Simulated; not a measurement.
Results of a calculation; reference values are marked as such.
Task: Spin polarisation of the 5f9 shell in the californium ion Cf3+. Start: [Rn] 5f(up 4.5, down 4.5); electrons of 5f are moved from spin down to spin up, other shells keep equal spins. Level of theory: scalar-relativistic Kohn-Sham, LDA (Slater exchange, Perdew-Wang correlation), spin-polarised, spherical densities, point nucleus (a radial shooting solver on a logarithmic mesh with Libxc functionals). Estimate the energy gained and the exchange splitting at a moment of 5 Bohr magnetons.

Result: At moment 5 the spin-polarisation energy is -3.473 eV and the 5f exchange splitting 2.782 eV, that is 0.556 eV per Bohr magneton; E = -I m^2/4 would give I = 0.556 eV.

Cost: of two timed runs behind this, the shorter needed 0.37 s of wall time and the longer 0.4 s, on one thread (processor not recorded).
